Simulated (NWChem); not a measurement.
System: bifluoride (HF2 anion); SMILES of its parts F.[F-]

Input file for NWChem:

```
start job
memory heap 200 mb stack 900 mb global 1100 mb
charge -1
geometry units angstroms noautosym nocenter noautoz
  F      0.000000     0.000000    -1.150289
  H      0.000000     0.000000     0.000000
  F      0.000000     0.000000     1.150289
end
basis spherical
  F library def2-svpd
  H library def2-svpd
end
dft
  xc pbe0
  iterations 150
end
cosmo
  do_cosmo_smd true
  solvent water
end
task dft energy
```

Coordinates come from a B3LYP/def2-SVPD optimisation. Solvent: water.

Solvent water, SMD (1 M gas to 1 M solution), gas-phase geometry. Reactions with the solvent are ignored.

### Question
Predict the main results of this run. (PBE0/def2-SVPD, SMD on the gas-phase geometry.) Quantities: basis functions; solvation free energy (kcal/mol); cavity-dispersion-structure term (kcal/mol).

### Answer
- number of basis functions = 54
- solvation free energy (kcal/mol) = -69.6
- cavity-dispersion-structure term (kcal/mol) = 2.7
